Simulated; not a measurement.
Consider the cleavage of the B–Si bond: `B[SiH](F)Cl` + `CNC` → `BN(C)C` + `F[SiH2]Cl`.

Isolated molecules relaxed with PBE0-D4/def2-TZVP; ΔE leaves out vibrations. CCSD(T)/CBS is the MP2 limit (def2-TZVPP, def2-QZVPP) plus CCSD(T) − MP2 in def2-TZVPP, frozen cores. This one scheme is used for every species.

`B[SiH](F)Cl`:

```xyz
7

B     0.974   -0.153   -0.726
Si   -0.487    0.200    0.590
F    -1.005    1.709    0.588
Cl   -1.978   -1.001   -0.167
H     1.686   -1.101   -0.586
H     1.091    0.515   -1.708
H    -0.281   -0.169    2.009
```

`CNC`:

```xyz
10

C     0.762    0.190   -0.919
N    -0.072   -0.693   -0.137
C    -0.618   -0.053    1.037
H     1.103   -0.320   -1.821
H     1.649    0.462   -0.338
H     0.264    1.129   -1.218
H    -0.822   -1.055   -0.711
H     0.195    0.206    1.722
H    -1.284   -0.741    1.562
H    -1.177    0.875    0.824
```

`BN(C)C`:

```xyz
12

B    -1.537    0.334    0.151
N    -0.190    0.041    0.019
C     0.684   -0.214    1.141
C     0.486   -0.040   -1.256
H    -2.187    0.532   -0.835
H    -2.014    0.381    1.249
H     1.124   -1.216    1.074
H     0.123   -0.139    2.071
H     1.508    0.508    1.167
H     0.918   -1.036   -1.406
H    -0.219    0.161   -2.061
H     1.304    0.687   -1.312
```

`F[SiH2]Cl`:

Z-matrix (Å, degrees):
```
Si
F 1 1.589
Cl 1 2.036 2 108.8
H 1 1.475 2 108.3 3 -118.2
H 1 1.475 2 108.3 3 118.2
```

```csv
species,CCSD(T)/CBS(def2) energy (Eh)
`B[SiH](F)Cl`,-875.32432
`CNC`,-135.00321
`BN(C)C`,-160.43703
`F[SiH2]Cl`,-849.96195
```

Task: Work out ΔE.

Result: ΔE = (-160.43703) + (-849.96195) − (-875.32432) − (-135.00321) = -0.07145 Eh = -187.6 kJ/mol.

Task: What do rigid-rotor, harmonic-oscillator terms from PBE0-D4/def2-TZVP frequencies (298.15 K, 1 bar) make of the CCSD(T)/CBS value? (Best estimate.)

Result: The calculation gave: ΔZPE = +1.4 kJ/mol, ΔH = -189.0 kJ/mol, ΔS = -24 J/(mol·K), ΔG = -181.7 kJ/mol.

Largest T1 diagnostic among the species: 0.012.

At CCSD(T), def2-SVP lies −15.3 kJ/mol from the extrapolated value and def2-TZVPP −1.8 kJ/mol. Leaving LDA and LC-ωPBE aside and taking each functional with its dispersion term where it has one, the values, not all of them listed here, spread over 12.5 kJ/mol, from CAM-B3LYP-D4 to revPBE-D4. LDA lies −19.4 kJ/mol from PBE without D4. In def2-TZVPP, CCSD(T) changes the Hartree–Fock value by −13.4 kJ/mol (the triples alone add −3.2 kJ/mol) and MP2 changes it by −21.1 kJ/mol.

Wall times of runs on species here (5 to 12 atoms): CCSD(T)/def2-SVP single point (4 runs), 1.2 to 8.5 s each; LC-wPBE/def2-TZVPP single point (2 runs), 1.5 to 2.1 s each; PBE0-D4/def2-TZVPP single point (4 runs), 1.8 to 6 s each; MP2/def2-QZVPP single point (3 runs), 11 to 55 s each; PBE0-D4/def2-TZVP relaxation (4 runs), 12 to 37 s each; PBE0-D4/def2-TZVP vibrational analysis (4 runs), 21 s to 5 min each. They ran on 2 threads of AMD EPYC 7R13 or Arm Neoverse V2 (where recorded). Some hosts were shared, and the program was a development build.
